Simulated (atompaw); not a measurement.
**Po (Z = 84): PAW (atompaw) pseudisation with PBEsol, scalar-relativistic reference atom.**

| Property | Result |
| --- | --- |
| Element | polonium (Po) |
| Generator | atompaw 4.2.0.5 |
| Type | PAW |
| Functional | PBEsol |
| Relativity | scalar-relativistic |
| Frozen core | [Xe] 4f14 5d10 |
| Valence charge | 6 |
| Reference configuration | 6s2 6p4 |
| Partial waves | 6s (bound): rc 2.45 bohr; 6s channel at -0.4 Ry: rc 1.95 bohr; 6p (bound): rc 2.45 bohr; 6p channel at 3.25 Ry: rc 2.45 bohr |
| Local potential | ultrasoft scheme with l = 2 at 0 Ry, radius 2.20 bohr |
| Core correction | smooth core density matched at 2.10 bohr |
| Augmentation charge | sinc compensation charge, radius 1.84 bohr; PAW radius 2.45 bohr; waves and projectors: custom polynom gramschmidtortho |

Poles of the logarithmic derivatives, all-electron (AE) and pseudo (PS). s: poles at 0.1 (AE) and 0.1 (PS) Ry. p: poles at 2.0 (AE) and 2.0 (PS) Ry. Test radius 2.46 bohr.

* Cutoffs needed: 6 Ry and 15 Ry (the cutoffs (Ry, on a coarse ladder) from which the occupation-weighted sum of valence levels, in a spherical-Bessel basis at the reference potential, stays within 10 and 1 mRy of its value at 400 Ry)
* Ghost test: no extra level below or beside the all-electron valence levels (s, p, d, f tested) (spherical-Bessel basis up to 400 Ry, 20 bohr box)
* Lowest eigenvalue of the overlap operator: 0.01 (s channel)
* Overlap eigenvalues printed by atompaw (projector basis): 0.0105, 0.116, 0.375, 2.34
* Share of each valence orbital outside the PAW sphere: 6s 25 %, 6p 58 %

The atompaw run behind this took 15 s (wall time) on one thread (processor not recorded).
